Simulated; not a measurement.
Values are calculated unless marked as measured or tabulated.
Q: The radon ion Rn19+, 67 electrons, occupied as [Kr] 4d10 4f14 5s2 5p5. Code: a radial shooting solver on a logarithmic mesh with Libxc functionals. Model: scalar-relativistic Kohn-Sham, SCAN, spin-polarised, spherical densities, finite nucleus; open shells are filled with parallel spins first (spin-orbit coupling, left out, can overturn this in heavy ions); meta-GGA in the generalised Kohn-Sham scheme; Fermi nuclear charge, rms radius 5.6915 fm. Some entries of the table are withheld. Estimate them.

orbital,occ.,eigenvalue (eV),<r^2> (bohr^2)
1s up,1,-99096.55,0.0003153
1s down,1,-99096.31,0.0003153
2s up,1,-18429.77,0.004748
2s down,1,-18429.61,0.004748
2p up,3,-15694.00,0.004117
2p down,3,-15693.76,0.004117
3s up,1,-4850.171,0.03039
3s down,1,-4849.985,0.03039
3p up,3,-4072.539,0.03189
3p down,3,-4072.318,0.03189
3d up,5,-3325.784,0.02649
3d down,5,-3325.533,0.02649
4s up,1,-1475.415,0.1423
4s down,1,-1475.146,0.1423
4p up,3,-1218.635,0.1632
4p down,3,-1218.426,0.1632
4d up,5,-935.3966,0.1794
4d down,5,-935.1172,0.1793
4f up,7,-627.8613,(1)
4f down,7,-627.4852,(2)
5s up,1,-588.0649,0.5891
5s down,1,-585.0802,0.5860
5p up,3,(3),0.6999
5p down,2,(4),0.7004

A: 
(1) 4f up <r^2> (bohr^2): 0.1854
(2) 4f down <r^2> (bohr^2): 0.1851
(3) 5p up eigenvalue (eV): -504.0717
(4) 5p down eigenvalue (eV): -501.1155

The run behind this took 0.26 s on one thread (processor not recorded).
